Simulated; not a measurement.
Q: At II, configuration [Hg] 6p3.5 7p0.5 (fractional occupations, a model configuration). Calculated with a radial shooting solver on a logarithmic mesh with Libxc functionals: Dirac Kohn-Sham, XLYP, spin-unpolarised, spherical densities, finite nucleus; open shells fill j = l - 1/2 first; Fermi nuclear charge, rms radius 5.5391 fm. Some entries of the table are withheld. Estimate them.

orbital,occ.,eigenvalue (eV),<1/r> (bohr^-1),<r^2> (bohr^2)
1s1/2,2,-95695.98,107.2,(1)
2s1/2,2,-17342.51,26.67,0.004855
2p1/2,2,-16687.71,26.64,(2)
2p3/2,4,-14087.07,20.80,(3)
3s1/2,2,-4238.541,9.767,0.03142
3p1/2,2,-3939.775,9.681,0.02843
3p3/2,4,-3353.547,8.150,0.03469
3d3/2,4,-2863.629,8.051,(4)
3d5/2,6,-2740.336,7.719,(5)
4s1/2,2,-1005.908,4.163,0.1490
4p1/2,2,-874.4294,4.055,0.1503
4p3/2,4,-728.0109,3.526,0.1803
4d3/2,4,-514.0377,(6),0.1847
4d5/2,6,-486.7338,(7),0.1948
4f5/2,6,-207.8900,2.906,0.2045
4f7/2,8,-201.3944,2.861,0.2102
5s1/2,2,-196.2231,1.770,0.6975
5p1/2,2,(8),1.653,0.7839
5p3/2,4,(9),1.458,0.9536
5d3/2,4,-52.2882,1.198,1.391
5d5/2,6,-48.3632,1.154,1.487
6s1/2,2,-29.3110,0.6787,4.118
6p1/2,2,-18.4076,0.5715,5.735
6p3/2,1.5,-14.9453,0.4995,7.313
7p1/2,0.5,-4.4434,(10),42.36
7p3/2,0,-3.9813,(11),50.94

A: 
(1) 1s1/2 <r^2> (bohr^2): 0.0003254
(2) 2p1/2 <r^2> (bohr^2): 0.003394
(3) 2p3/2 <r^2> (bohr^2): 0.004570
(4) 3d3/2 <r^2> (bohr^2): 0.02632
(5) 3d5/2 <r^2> (bohr^2): 0.02801
(6) 4d3/2 <1/r> (bohr^-1): 3.335
(7) 4d5/2 <1/r> (bohr^-1): 3.218
(8) 5p1/2 eigenvalue (eV): -149.1688
(9) 5p3/2 eigenvalue (eV): -119.2945
(10) 7p1/2 <1/r> (bohr^-1): 0.2047
(11) 7p3/2 <1/r> (bohr^-1): 0.1865

Time and hardware: the calculation behind this took 0.17 s of wall time on one thread (processor not recorded).
